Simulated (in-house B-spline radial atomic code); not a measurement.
**Response and correlation of the neptunium ion Np³¹⁺**

Closed shell [Kr] 4d10 4f14 5s2. Computed with an all-electron radial atomic-structure program (B-spline basis): Dirac-Hartree-Fock, relativistic RPA (time-dependent Dirac-Hartree-Fock) for the response and second-order many-body perturbation theory for correlation, no-pair Dirac-Coulomb Hamiltonian, finite nucleus.

Command:
```bash
python run_mb.py task.json out
```
Settings (nuclear radius in fm, box in bohr, cutoff in hartree):
```
basis_form          2
Z                   93
core_configuration  [Kr] 4d10 4f14 5s2
rms_radius          5.74355
mass_number         237
speed_of_light      137.036
box_radius          2.812
lmax                7
intervals           56
virtual_cutoff      216225.0
```

Time taken, with all properties: 15 s on 1 thread of Intel(R) Xeon(R) Platinum 8259CL CPU @ 2.50GHz (shared host).

```
multipole (bohr³, bohr⁵, bohr⁷)  uncoupled  coupled RPA
                         dipole    0.12584            ?
                     quadrupole    0.02044     0.021527
                       octupole  0.0062724    0.0066363
```

Task: What is the coupled dipole polarisability?

Result: 0.1228 atomic units, -2 % against the uncoupled value.

Task: Which subshells carry the dipole polarisability?

Result: 5s1/2 83.9 %, 4f7/2 7.2 %, 4f5/2 5.3 %.

Task: What does the dipole shielding factor come to?

Result: The dipole shielding factor is 0.664, against the exact N/Z = 62/93 = 0.667 of the non-relativistic theorem.

Dipole polarisability at imaginary frequency:

```csv
u (Eh),α(iu) (bohr³)
0,0.1228
3.62,0.07882
9.05,0.04364
18.1,0.02603
27.2,0.01824
36.2,0.01356
54.3,0.008237
72.4,0.005501
90.5,0.00393
127,0.002288
181,0.001262
272,0.0006178
362,0.0003679
543,0.0001726
905,6.478e-05
1810,1.663e-05
```

Task: What dispersion coefficients follow for two such ions (the dispersion part alone)?

Result: C6 = (3/π)∫α(iu)²du = 0.07489 hartree·bohr⁶ and C8 = 0.09081 hartree·bohr⁸.

Second-order correlation energy by the highest angular momentum of the excited pair (hartree): s -0.03738, p -0.3163, d -0.7171, f -1.253, g -1.234, h -0.4387, i -0.2047, k -0.1031.

Task: What is the second-order correlation energy at the partial-wave limit?

Result: The listed waves sum to -4.3049 hartree; extrapolating the increments as (l + 1/2)⁻⁴ gives -4.5156 hartree, -1.98 eV per electron.
